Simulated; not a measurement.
At II, configuration [Hg] 6p4.

All-electron calculation, scalar-relativistic Kohn-Sham, BLYP, spin-polarised, spherical densities, finite nucleus; open shells are filled with parallel spins first (spin-orbit coupling, left out, can overturn this in heavy ions); Fermi nuclear charge, rms radius 5.5391 fm. Program: a radial shooting solver on a logarithmic mesh with Libxc functionals.

Energy parts (hartree):
| part | energy |
|---|---|
| total | -22860.6942 |
| kinetic | 26099.1131 |
| electron-nucleus | -57237.9281 |
| Hartree | 8689.9874 |
| exchange-correlation | -411.8667 |

Orbitals (lengths in bohr, moments of r in powers of bohr; <r^-3> diverges for s and p1/2; r(max) is where P^2 peaks):
orbital  occ.  eigenvalue (hartree)  <r^-3>    r(max)
1s up       1             -3523.325       -  0.009303
1s down     1             -3523.324       -  0.009303
2s up       1             -639.0803       -   0.05433
2s down     1             -639.0797       -   0.05433
2p up       3             -543.8462   34180   0.04555
2p down     3             -543.8451   34180   0.04555
3s up       1             -156.1695       -    0.1533
3s down     1             -156.1686       -    0.1533
3p up       3             -129.1372    8039    0.1542
3p down     3             -129.1362    8039    0.1542
3d up       5             -102.7579   952.7    0.1257
3d down     5             -102.7570   952.7    0.1257
4s up       1             -37.01563       -    0.3434
4s down     1             -37.01411       -    0.3434
4p up       3             -28.15871    2019    0.3636
4p down     3             -28.15711    2019    0.3636
4d up       5             -18.27837   213.7    0.3684
4d down     5             -18.27659   213.7    0.3684
4f up       7              -7.46849   45.00    0.3274
4f down     7              -7.46650   45.00    0.3274
5s up       1              -7.17119       -    0.7358
5s down     1              -7.16694       -    0.7359
5p up       3              -4.61425   410.1    0.8193
5p down     3              -4.61007   410.2    0.8194
5d up       5              -1.77785   30.87    0.9651
5d down     5              -1.76921   31.08    0.9646
6s up       1              -1.03385       -     1.708
6s down     1              -0.99624       -     1.696
6p up       3              -0.54369   45.41     2.122
6p down     1              -0.50282   44.94     2.117
7s up       0              -0.20549       -     4.454
7s down     0              -0.19726       -     4.560

The highest occupied level is 6p down at -13.682 eV. Spin moment in Bohr magnetons: 2. The spin density at the nucleus is -10.71 e/bohr^3 (1s -0.95, 2s 0.31, 3s 0.34, 4s 0.18, 5s 0.74, 6s -11.33).

Run time: the calculation behind this took 0.32 s of wall time on one thread (processor not recorded).
